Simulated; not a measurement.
Results at the PBE0-D4/def2-TZVP geometry: HOMO–LUMO gap (PBE0/def2-TZVPP) 7.59 eV; HOMO energy (B3LYP/def2-TZVPP) -7.18 eV; LUMO energy (ωB97M-V/def2-TZVPP) 2.43 eV.

Each molecule was computed in one conformer, which needn't be the lowest.

(1) Which molecule gave them?
A. `O=CNCF`
B. `COC1[SiH2][SiH2]1`
C. `N=C(F)CN`
D. `B[C]1=C[NH][AlH]1`

## Answers

(1) C. The others give `COC1[SiH2][SiH2]1`: 6.27, -6.36, 1.37; `B[C]1=C[NH][AlH]1`: 4.75, -6.15, 0.13; `O=CNCF`: 7.96, -7.72, 2.17.

B3LYP here is the variant with VWN-RPA as its local correlation; programs differ in this.

Wall times of runs on species here: PBE0-D4/def2-TZVP vibrational analysis (4 runs), 94 s to 3 min each. They ran on 2 to 4 threads of various AMD EPYC, Arm Neoverse and Intel Xeon processors. Shared hosts; development build.
